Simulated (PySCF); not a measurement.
Field gradients from PBE0/pcSseg-1 densities (PySCF, non-relativistic) at PBE0-D3(BJ)/def2-SVP geometries, isolated species, one conformer each; χzz is the principal value of largest magnitude, with Q(14N) = 0.02044 b. The basis is small and wasn't made for field gradients, so the couplings can be 20 % off.

Question: Rank these 14N sites by the size of the quadrupole coupling, smallest first.
A. The C=N nitrogen of `C#C[C@@H]1C=N1`
B. The aniline-type nitrogen of `CN(C)c1ccccc1[O-]`
C. The silicon-bound nitrogen of `CN(C)[Si@H]([SiH3])[SiH2][SiH3]`
D. The C=N nitrogen of `C#CC1=NC1`
E. The nitrile nitrogen of `N#CC1C=C1`
F. The nitrogen bonded to B and C of `CC#[N+][BH2-]F`

Answer: F (2.402 MHz), D (3.115 MHz), A (3.936 MHz), E (4.473 MHz), C (5.456 MHz), B (6.492 MHz).

All sites together:

```tsv
nucleus	site	Vzz (au)	η	χzz (MHz)
14N	the C=N nitrogen of C#C[C@@H]1C=N1	-0.820	0.34	-3.936
14N	the C=N nitrogen of C#CC1=NC1	-0.649	0.57	-3.115
14N	the silicon-bound nitrogen of CN(C)[Si@H]([SiH3])[SiH2][SiH3]	-1.136	0.31	-5.456
14N	the aniline-type nitrogen of CN(C)c1ccccc1[O-]	-1.352	0.08	-6.492
14N	the nitrogen bonded to B and C of CC#[N+][BH2-]F	-0.500	0.11	-2.402
14N	the nitrile nitrogen of N#CC1C=C1	-0.931	0.12	-4.473
```

Timing: 6 timed runs behind this (PBE0/pcSseg-1 NMR shielding; inputs of 8 to 22 atoms) needed 5.1 to 88 s of wall time each (median 7.6 s), on one thread of Arm Neoverse V1 or Intel Xeon 6975P-C (where recorded). Some hosts were shared, so the times are rough.
